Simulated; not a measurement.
Eu+, configuration [Xe] 4f7 6s1 (the NIST ground configuration).

All-electron calculation, scalar-relativistic Kohn-Sham, BLYP, spin-polarised, spherical densities, finite nucleus; open shells are filled with parallel spins first (spin-orbit coupling, left out, can overturn this in heavy ions); Fermi nuclear charge, rms radius 5.1115 fm. Program: a radial shooting solver on a logarithmic mesh with Libxc functionals.

Energy parts (eV):
total: -295085.61
kinetic: 316102.87
electron-nucleus: -718872.71
Hartree: 114297.40
exchange-correlation: -6613.16

Orbitals (lengths in bohr, moments of r in powers of bohr; r(90%) holds 90 % of the orbital's charge):
orbital  occ.  eigenvalue (eV)   <1/r>      <r^4>  r(90%)
1s up       1        -48373.50   70.22  1.225e-06  0.0403
1s down     1        -48373.49   70.22  1.225e-06  0.0403
2s up       1        -7947.793   16.27  0.0001961   0.147
2s down     1        -7947.746   16.27  0.0001960   0.147
2p up       3        -7082.742   15.23  0.0001459   0.137
2p down     3        -7082.707   15.24  0.0001459   0.137
3s up       1        -1753.302   5.960   0.007658   0.366
3s down     1        -1751.034   5.966   0.007631   0.366
3p up       3        -1484.042   5.611   0.008020   0.371
3p down     3        -1481.786   5.617   0.007986   0.371
3d up       5        -1123.539   5.325   0.006441   0.352
3d down     5        -1121.799   5.331   0.006400   0.352
4s up       1        -354.1456   2.507     0.1906   0.813
4s down     1        -348.5471   2.506     0.1907   0.813
4p up       3        -265.5859   2.305     0.2505   0.872
4p down     3        -260.0214   2.304     0.2511   0.873
4d up       5        -142.1928   2.025     0.4036   0.984
4d down     5        -136.6979   2.022     0.4088   0.987
5s up       1         -51.6343  0.9652      6.726    1.98
5s down     1         -48.6049  0.9462      7.229    2.02
5p up       3         -30.4870  0.8084      13.97    2.38
5p down     3         -28.1958  0.7867      15.44    2.44
4f up       7         -10.0385   1.423      5.057    1.66
6s up       1          -8.8509  0.3307      387.3    5.48
5d up       0          -7.4082  0.4666      166.0    4.44
5d down     0          -6.3448  0.4434      204.7    4.67
6p up       0          -5.5161  0.2593       1036    7.02
4f down     0          -5.3881   1.348      13.00    1.94

The highest occupied level is 6s up at -8.851 eV. The spin density at the nucleus is 30.68 e/bohr^3 (1s 0.11, 2s -0.75, 3s -13.36, 4s 1.19, 5s 13.46, 6s 30.03). For comparison, the ionisation energy in NIST's Atomic Spectra Database is 11.24 eV (semi-empirical). In exact Kohn-Sham theory the highest level is minus the ionisation energy, but local and semilocal functionals leave it too shallow, through self-interaction and a potential that decays too fast; potentials with the right tail come closer. The electron density at the nucleus is 6.06e+05 e/bohr^3 (large components only). The density falls to 0.001 e/bohr^3 at r = 4.48 bohr. Spin moment in Bohr magnetons: 8. Summed over all electrons, <r^2> = 56.75 bohr^2, which gives a Langevin (diamagnetic) susceptibility term of -44.9 x 10^-6 cm^3/mol.

The run behind this took 0.4 s of wall time on one thread (processor not recorded).
